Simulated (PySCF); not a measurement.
Compound: C₅H₈F₂O.
Numbering: `[F:1][CH2:2][O:3][C@@H:4]1[CH2:5][CH2:6][C@H:7]1[F:8]` (hydrogens: H9, H10 on C2; H11 on C4; H12, H13 on C5; H14, H15 on C6; H16 on C7)

Torsions of this conformer, `[F:1][CH2:2][O:3][C@@H:4]1[CH2:5][CH2:6][C@H:7]1[F:8]`: F1–C2–O3–C4 72°, C2–O3–C4–C5 -178°.

The closed-shell ground state was solved at several levels (PySCF, density fitting, gas phase, non-relativistic). One conformer (not necessarily the lowest) at the GFN2-xTB geometry, without solvent, vibrations or thermal averaging.

```
              level  basis functions  HOMO (eV)  LUMO (eV)  gap (eV)  dipole (D)
        B3LYP/pcJ-1              296      -7.83       0.98      8.81        1.98
CAM-B3LYP/def2-SVPD              233      -9.67       1.39     11.06        2.13
```

Estimate the row for PBE0/pcSseg-1, a basis of 176 functions; the other rows only guide the guess.

HOMO -8.08 eV, LUMO 1.27 eV, gap 9.35 eV, dipole 1.98 D.

Over all these levels, which gives the widest orbital gap and which the narrowest?

CAM-B3LYP/def2-SVPD (range-separated hybrid) has the widest, 11.06 eV, and B3LYP/pcJ-1 (global hybrid, 20 % exact exchange) the narrowest, 8.81 eV. Functional and basis both differ between the two, so the spread mixes both effects.

How far do the dipole and the HOMO energy spread over the levels?

The dipole runs from 1.98 to 2.13 D (mean 2.03 D) and the HOMO from -9.67 to -7.83 eV.

Wall time of the runs with 16 atoms in the input: PBE0/pcSseg-1 NMR shielding, 44 s on one thread of Arm Neoverse N1; TDDFT CAM-B3LYP/def2-SVPD, 1.8 min on one thread of Arm Neoverse N1; B3LYP/pcJ-1 indirect spin-spin coupling, 5.3 min on one thread of Intel Xeon at 2.5 GHz. Each time covers all that its run computed. The hosts were shared with other jobs, which can slow a run.
